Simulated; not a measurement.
All-electron atom: Pu48+ in [Kr] 4d10. Method: non-relativistic Kohn-Sham, LDA (Slater exchange, Perdew-Wang correlation), spin-unpolarised, spherical densities, point nucleus; relativity is left out, which matters for an element this heavy; computed with a radial shooting solver on a logarithmic mesh with Libxc functionals.

Unscreened Slater integrals over Kohn-Sham orbitals (cm^-1).

| integral | value |
|---|---|
| F0(4d,4d) | 630360 |
| F2(4d,4d) | 321920 |
| F4(4d,4d) | 219530 |
| F0(4d,4p) | 616410 |
| F2(4d,4p) | 315200 |
| G1(4d,4p) | 380400 |
| G3(4d,4p) | 246720 |
| F0(4d,4s) | 611610 |
| G2(4d,4s) | 288640 |
| F0(4d,3d) | 805750 |
| F2(4d,3d) | 241130 |
| F4(4d,3d) | 121500 |
| G0(4d,3d) | 74256 |
| G2(4d,3d) | 96202 |
| G4(4d,3d) | 76480 |
| F0(4p,4p) | 605650 |
| F2(4p,4p) | 316330 |
| F0(4p,4s) | 601240 |
| G1(4p,4s) | 404010 |
| F0(4p,3d) | 771300 |
| F2(4p,3d) | 216390 |
| G1(4p,3d) | 69194 |
| G3(4p,3d) | 69840 |
| F0(4s,4s) | 597370 |
| F0(4s,3d) | 758340 |
| G2(4s,3d) | 65108 |
| F0(3d,3d) | 1463000 |
| F2(3d,3d) | 754930 |
| F4(3d,3d) | 487950 |

Timing: the calculation behind this took 0.08 s of wall time on one thread (processor not recorded).
